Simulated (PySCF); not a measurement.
Harmonic spectrum computed at PBE0 in the def2-SVP basis family (core potentials from Rb on, PySCF, no spin–orbit coupling):

| symmetry | ω (cm⁻¹) | IR (km/mol) |
| --- | --- | --- |
| a | 175 | 1.5 |
| a | 200 | 9.0 |
| a | 239 | 77.9 |
| a | 316 | 95.3 |
| a | 346 | 86.3 |
| a | 516 | 91.6 |
| a | 529 | 34.0 |
| a | 583 | 162 |
| a | 600 | 41.4 |
| a | 914 | 19.1 |
| a | 969 | 86.6 |
| a | 1142 | 80.7 |
| a | 3738 | 89.1 |
| a | 3840 | 120 |
| a | 3841 | 10.9 |

Problem. Which molecule gave it? In each, all ligands are bound to the one heavy central atom.
A. Sb(OH)₃ (singlet)
B. I(OH)₃ (singlet)
C. Ti(OH)₃ (doublet)
D. At(OH)₃ (singlet)
E. Sc(OH)₃ (singlet)

Solution. B. It has C1 symmetry with I–O 1.996 Å, I–O 2.022 Å, I–O 2.073 Å, O–H 0.968 Å (×2), O–H 0.975 Å.

Cost: 5 timed runs behind this (inputs of 7 atoms) needed 27 s to 4 min of wall time each (median 97 s), on 2 to 4 threads of AMD EPYC 9R45 (Zen 5) or Arm Neoverse N1 (where recorded). Some hosts were shared with other jobs, which can slow a run.
